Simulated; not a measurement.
Reactions of `O[SiH]1OC1F`.

Calculated with an electronic-structure code (gas phase, PBE0-D4/def2-TZVP geometries, no zero-point term in ΔE). CBS: MP2 limit from def2 TZ/QZ plus the TZ coupled-cluster correction, frozen cores. This one scheme is used for every species, atoms too. Functionals use def2-TZVPP. Open shells (•) are unrestricted, without spin–orbit coupling. Spin–orbit coupling would lower the free atoms: a little for C, F, O, Si. Elements past krypton have def2 core potentials. Bonds to Ge, In are less sure, by a few kJ/mol each and by 10 to 20 or more in all where they break to atoms, as the def2 sets lack core-valence functions. Scalar relativity is left out up to krypton. Each species was taken in one conformer, which may not be the lowest.

| reaction | CCSD(T)/CBS(def2) (kJ/mol) |
| --- | --- |
| `O[Si@H]1O[C@H]1F` + `[SiH3][In]([Cl])[Cl]` → `F[C@H]1O[Si@H]1[SiH3]` + `[OH][In]([Cl])[Cl]` | ? |
| `O[Si@H]1O[C@H]1F` + GeH₄ → `F[C@H]1O[Si@H]1[GeH3]` + H₂O | ? |
| `O[Si@H]1O[C@H]1F` + HCl → `O[Si@@H]1O[C@@H]1Cl` + H–F | -19 |
| `O[Si@H]1O[C@H]1F` + SiH₄ → `F[C@H]1O[Si@H]1[SiH3]` + H₂O | 108 |
| `O[Si@H]1O[C@H]1F` → `O[Si]1(F)CO1` | ? |
| `O[Si@H]1O[C@H]1F` + `C#C[SiH2][AlH][Cl]` → `O[Si@]1(Cl)O[C@@H]1F` + `C#C[SiH2][AlH2]` | 80 |
| `O[Si@H]1O[C@H]1F` → C• + F• + 3 H• + 2 O• + Si• | 3115 |
| `O[Si@H]1O[C@H]1F` → `FC1O[SiH2]O1` | -51 |
| `O[Si@H]1O[C@H]1F` → `O=CO[SiH2]F` | -201 |
| `O[Si@H]1O[C@H]1F` + H₂ → `FC1O[SiH2]1` + H₂O | 94 |

(1) Fill in the missing values. (An estimate is asked.)

Largest T1 diagnostic: 0.016, for `F[C@H]1O[Si@H]1[SiH3]`.

Answers

(1) The program gave: `O[Si@H]1O[C@H]1F` + `[SiH3][In]([Cl])[Cl]` → `F[C@H]1O[Si@H]1[SiH3]` + `[OH][In]([Cl])[Cl]`: +136.1 kJ/mol; `O[Si@H]1O[C@H]1F` + GeH₄ → `F[C@H]1O[Si@H]1[GeH3]` + H₂O: +91.4 kJ/mol; `O[Si@H]1O[C@H]1F` → `O[Si]1(F)CO1`: -206.1 kJ/mol.

Wall times of runs on species here (2 to 10 atoms): PBE0-D4/def2-TZVPP single point (19 runs), 0.05 to 6.5 s each; PBE0-D4/def2-TZVP relaxation (19 runs), 0.15 s to 2.5 min each; CCSD(T)/def2-TZVPP single point (19 runs), 0.1 s to 4.1 min each; PBE0-D4/def2-TZVP vibrational analysis (18 runs), 0.15 s to 4.1 min each. They ran on 2 to 4 threads of various Arm Neoverse and Intel Xeon processors (where recorded). Some hosts were shared with other jobs. The program was a development build.
